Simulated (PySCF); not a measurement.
Si(AsH2)(F)(H)2 (AsFH4Si), SMILES [SiH2](F)[AsH2]. Heavy atoms are numbered as in [SiH2:1]([F:2])[AsH2:3]. Hydrogens are named by the atom that carries them.

Coordinates come from a TPSSh-D3(BJ)/def2-SVP optimisation.

All values below come from PySCF with PBE/def2-TZVPD.

Mulliken values depend strongly on the basis, most of all with diffuse functions as here. ESP charges are fitted to the potential on shells at 1.4 to 2.0 van der Waals radii. Atomic charges (e), one atom of each kind:

```json
[
 {"atom": "Si1 (SiH2)", "meta-Löwdin": "0.76", "Mulliken": "0.30", "ESP fit": "0.43", "IAO": "0.85"},
 {"atom": "F2", "meta-Löwdin": "-0.49", "Mulliken": "-0.26", "ESP fit": "-0.23", "IAO": "-0.52"},
 {"atom": "As3 (AsH2)", "meta-Löwdin": "-0.11", "Mulliken": "-0.38", "ESP fit": "-0.12", "IAO": "-0.07"},
 {"atom": "H on Si1", "meta-Löwdin": "-0.10", "Mulliken": "-0.01", "ESP fit": "-0.09", "IAO": "-0.13"},
 {"atom": "H on As3", "meta-Löwdin": "0.02", "Mulliken": "0.18", "ESP fit": "0.03", "IAO": "0.00"}
]
```
